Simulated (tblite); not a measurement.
Q: What does the GFN2-xTB structure of `C(F)(F)(C(=C=C=C=CF)F)F` look like in three dimensions?

A: 
```xyz
12
C6HF5 angstrom
F      4.2693    0.5389   -0.9581
C      3.4983    0.4919    0.1293
C      2.2391    0.1433    0.0933
C      1.0168   -0.1943    0.0684
C     -0.2069   -0.5270    0.0642
C     -1.4772   -0.8393    0.0460
F     -1.9309   -2.0962    0.2024
C     -2.5882    0.1742   -0.1331
F     -3.4092   -0.1456   -1.1387
F     -3.3469    0.2915    0.9656
F     -2.0908    1.3882   -0.3962
H      4.0278    0.7736    1.0310
```

Any rigid rotation of these coordinates is as good. Atoms count from 1 in this order. The C–C distances run from 1.268 Å (C4=C5, drawn double) to 1.514 Å (C6–C8, drawn single), a spread of 0.246 Å.

Bonds between heavy atoms (Å): F1–C2 1.334, C2=C3 1.307, C3=C4 1.268, C4=C5 1.268, C5=C6 1.308, C6–F7 1.345, C6–C8 1.514, C8–F9 1.337, C8–F10 1.340, C8–F11 1.338.

Structure optimised with GFN2-xTB, isolated species.

Point group: C1 (no symmetry element, even within 0.4 Å). Its GFN2-xTB frequencies are all real (lowest 16 cm⁻¹). 2 starts were optimised and ended at 0.00 and 0.25 kcal/mol (GFN2-xTB); the lowest of these is shown.

On one thread, Arm Neoverse V1 (aarch64), no GPU, shared host with 64 logical CPUs at a one-minute load of 29, this took 0.38 s. That covers the optimisation of the geometry.

The numbers are calculated, not measured.
